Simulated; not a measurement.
The hassium ion Hs9+, configuration [Rn] 5f13.

Method: scalar-relativistic Kohn-Sham, PBE, spin-polarised, spherical densities, finite nucleus; open shells are filled with parallel spins first (spin-orbit coupling, left out, can overturn this in heavy ions); Fermi nuclear charge, rms radius 5.97 fm (estimated from 0.836 A^(1/3) + 0.57 fm); computed with a radial shooting solver on a logarithmic mesh with Libxc functionals.

Energy parts (eV):
total: -1156632.28
kinetic: 1485636.64
electron-nucleus: -3028832.10
Hartree: 403746.74
exchange-correlation: -17183.56

Orbitals (lengths in bohr, moments of r in powers of bohr; r(90%) holds 90 % of the orbital's charge):
| orbital | occ. | eigenvalue (eV) | r(90%) | <r> |
|---|---|---|---|---|
| 1s down | 1 | -174259.2 | 0.0199 | 0.01051 |
| 1s up | 1 | -174259.2 | 0.0199 | 0.01051 |
| 2s up | 1 | -34951.81 | 0.0696 | 0.04408 |
| 2s down | 1 | -34951.80 | 0.0696 | 0.04408 |
| 2p up | 3 | -26962.89 | 0.0717 | 0.04359 |
| 2p down | 3 | -26962.87 | 0.0717 | 0.04359 |
| 3s up | 1 | -9364.559 | 0.169 | 0.1147 |
| 3s down | 1 | -9364.326 | 0.169 | 0.1147 |
| 3p up | 3 | -7220.422 | 0.185 | 0.1231 |
| 3p down | 3 | -7220.163 | 0.185 | 0.1231 |
| 3d up | 5 | -5813.949 | 0.175 | 0.1133 |
| 3d down | 5 | -5813.740 | 0.175 | 0.1133 |
| 4s up | 1 | -2709.473 | 0.350 | 0.2449 |
| 4s down | 1 | -2709.323 | 0.350 | 0.2449 |
| 4p up | 3 | -2014.306 | 0.392 | 0.2719 |
| 4p down | 3 | -2014.186 | 0.392 | 0.2719 |
| 4d up | 5 | -1478.460 | 0.413 | 0.2807 |
| 4d down | 5 | -1478.323 | 0.413 | 0.2807 |
| 4f up | 7 | -965.8484 | 0.408 | 0.2678 |
| 4f down | 7 | -965.6253 | 0.408 | 0.2678 |
| 5s up | 1 | -770.9164 | 0.685 | 0.4871 |
| 5s down | 1 | -770.2883 | 0.685 | 0.4869 |
| 5p up | 3 | -541.9962 | 0.791 | 0.5590 |
| 5p down | 3 | -541.2244 | 0.791 | 0.5589 |
| 5d up | 5 | -350.0984 | 0.913 | 0.6335 |
| 5d down | 5 | -349.2727 | 0.913 | 0.6335 |
| 6s up | 1 | -231.0748 | 1.40 | 0.9969 |
| 6s down | 1 | -230.4945 | 1.40 | 0.9979 |
| 5f up | 7 | -172.7514 | 1.17 | 0.7732 |
| 5f down | 6 | -171.9664 | 1.17 | 0.7740 |
| 6p up | 3 | -168.3358 | 1.69 | 1.200 |
| 6p down | 3 | -167.9446 | 1.69 | 1.202 |

The highest occupied level is 6p down at -167.94 eV. The spin density at the nucleus is -8.02 e/bohr^3 (1s 0.01, 2s -2.18, 3s -15.08, 4s 13.95, 5s -36.27, 6s 31.55).

Run time: the calculation behind this took 0.41 s of wall time on one thread (processor not recorded).
